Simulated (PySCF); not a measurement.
Compound: Ga(CNMe)Et3, C8H18GaN.
Structure used (PBE0-D3(BJ)/def2-SVP), in Å, numbered top down from 1:
```
atom  x, y, z in Å
Ga1    0.0063    0.0253   -0.8763
C2    -0.0036   -0.0507    1.2981
N3    -0.0234   -0.0790    2.4602
C4    -0.0449   -0.1151    3.8668
H5     0.6715    0.6157    4.2678
H6     0.2302   -1.1198    4.2165
H7    -1.0528    0.1308    4.2292
C8     1.9755    0.2466   -1.1729
C9     2.8272   -0.9329   -0.7158
H10    2.3159    1.1786   -0.6883
H11    2.1188    0.4169   -2.2555
H12    3.9050   -0.7923   -0.9131
H13    2.7255   -1.1158    0.3684
H14    2.5288   -1.8688   -1.2164
C15   -1.1628    1.6357   -1.1221
C16   -0.5877    2.9368   -0.5733
H17   -2.1530    1.4337   -0.6771
H18   -1.3481    1.7335   -2.2072
H19   -1.2444    3.8082   -0.7453
H20   -0.4148    2.8813    0.5159
H21    0.3874    3.1754   -1.0291
C22   -0.7997   -1.7716   -1.2508
C23   -2.2260   -1.9496   -0.7419
H24   -0.1431   -2.5589   -0.8406
H25   -0.7711   -1.9143   -2.3464
H26   -2.6516   -2.9406   -0.9812
H27   -2.2872   -1.8356    0.3548
H28   -2.9080   -1.1965   -1.1697
```

The closed-shell ground state was solved at several levels (PySCF, density fitting, gas phase). The calculation is non-relativistic and has no spin–orbit coupling, an omission that weighs most on gallium.

| level | basis functions | HOMO (eV) | LUMO (eV) | gap (eV) | dipole (D) |
| --- | --- | --- | --- | --- | --- |
| PBE/pcSseg-1 (pcSseg-2 on Ga) | 306 | -4.96 | -1.60 | 3.36 | 6.48 |
| PBE0/def2-SVPD | 362 | -6.13 | -0.68 | 5.45 | 6.61 |
| PBE0/pcSseg-1 (pcSseg-2 on Ga) | 306 | -6.12 | -0.60 | 5.52 | 6.63 |

Q: What might B3LYP/pcSseg-1 (pcSseg-2 on Ga) (306 basis functions) give for the same quantities?

A: HOMO -5.91 eV, LUMO -0.84 eV, gap 5.07 eV, dipole 6.59 D.

Q: Over all these levels, which gives the widest orbital gap and which the narrowest?

A: PBE0/pcSseg-1 (pcSseg-2 on Ga) (global hybrid, 25 % exact exchange) has the widest, 5.52 eV, and PBE/pcSseg-1 (pcSseg-2 on Ga) (GGA) the narrowest, 3.36 eV. The two share the basis. From the narrowest to the widest the HOMO moves by -1.16 eV and the LUMO by +1.00 eV.

Q: In the pcSseg-1 (pcSseg-2 on Ga) basis, how does the gap go with the fixed share of exact exchange?

A: PBE (0 %) 3.36 eV; B3LYP (20 %) 5.07 eV; PBE0 (25 %) 5.52 eV. Each rise in the share widens the gap here.

Q: How far do the dipole and the HOMO energy spread over the levels?

A: The dipole runs from 6.48 to 6.63 D (mean 6.58 D) and the HOMO from -6.13 to -4.96 eV.

One conformer stands for the species.

Wall times with 28 atoms in the input: B3LYP/pcSseg-1 Ga:pcSseg-2 NMR shielding, 33 s; PBE0/pcSseg-1 Ga:pcSseg-2 NMR shielding, 41 s; PBE/pcSseg-1 Ga:pcSseg-2 NMR shielding, 43 s; TDDFT PBE0/def2-SVPD, 75 s. They ran on 2 threads of AMD EPYC 9R45. This isn't a like-for-like benchmark. The hosts were shared with other jobs, which can slow a run.
